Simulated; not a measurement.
Cost and result up the ladder for Ga(PMe3)H3 (C₃H₁₂GaP) (17 atoms). The state is a singlet with charge 0. Geometry: PBE-D4/def2-SVP.

```xyz
17

C    -0.6625    0.2330   -1.7041
C    -0.1016   -1.8214    0.2650
C    -1.3336    0.6738    1.0831
Ga    2.2080    0.9630    0.3755
P    -0.0099   -0.0033   -0.0004
H    -1.6667   -0.2211   -1.8280
H     0.0438   -0.2252   -2.4240
H    -0.7170    1.3180   -1.9205
H     0.6166   -2.3201   -0.4152
H     0.2000   -2.0464    1.3068
H    -1.1221   -2.2143    0.0801
H    -1.0558    0.4998    2.1412
H    -1.4027    1.7675    0.9221
H    -2.3168    0.2045    0.8755
H     1.8489    2.5043    0.1966
H     3.0001    0.2512   -0.8091
H     2.4714    0.4366    1.8554
```

The program on 4 threads of Arm Neoverse V1 on a shared host. Times are rough, and most runs start from the orbitals of an earlier one. PBE0-D4/def2-TZVP serves as the yardstick here, not as an exact answer. Differences are given only for rows in sets of like size (and for xTB, whose basis is part of the method), since another set adds its own error. Binding counts from free atoms at the same level (C triplet, Ga doublet, P quartet, H doublet; other spins of the atoms weren't run), without zero-point energy or a counterpoise term.

LC-ωPBE has ω = 0.4 bohr⁻¹. Correlated methods freeze 17 core orbitals; core or outer-core shells of Ga are correlated, in sets that lack core-valence functions. The rows differ in basis, and correlated rows in double-zeta sets carry the largest basis error.

Correlated methods converge slowly with the basis, most of all in double-zeta sets.

| level | functions | binding energy per atom (eV) | difference from PBE0-D4/def2-TZVP (eV) |
| --- | --- | --- | --- |
| r2SCAN-D4/def2-TZVP | 250 | 3.48 | 0.01 |
| r2SCANh-D4/def2-TZVP | 250 | 3.47 | 0.00 |
| LC-ωPBE/def2-TZVP | 250 | 3.45 | -0.02 |
| BHLYP-D4/def2-TZVP | 250 | 3.41 | -0.06 |
| PBE0-D4/def2-TZVP | 250 | 3.47 | 0.00 |
| MP2/def2-TZVP | 250 | 3.34 | -0.13 |
| PBE0-D4/def2-SVP | 152 | 3.48 | – |
| PBE-D4/def2-TZVP (with forces) | 250 | 3.50 | 0.02 |
| PBE-D4/def2-SVP | 152 | 3.50 | – |
| CCSD(T)/def2-SVP | 152 | 3.30 | – |

Q: Estimate how long each takes.

A: PBE-D4/def2-SVP 2 s; PBE0-D4/def2-SVP 2.8 s; PBE-D4/def2-TZVP (with forces) 4 s; LC-ωPBE/def2-TZVP 4.4 s; MP2/def2-TZVP 4.9 s; PBE0-D4/def2-TZVP 5.5 s; BHLYP-D4/def2-TZVP 5.5 s; r2SCAN-D4/def2-TZVP 7 s; r2SCANh-D4/def2-TZVP 8 s; CCSD(T)/def2-SVP 36 s. On shared hardware such times vary by a factor of up to 3.
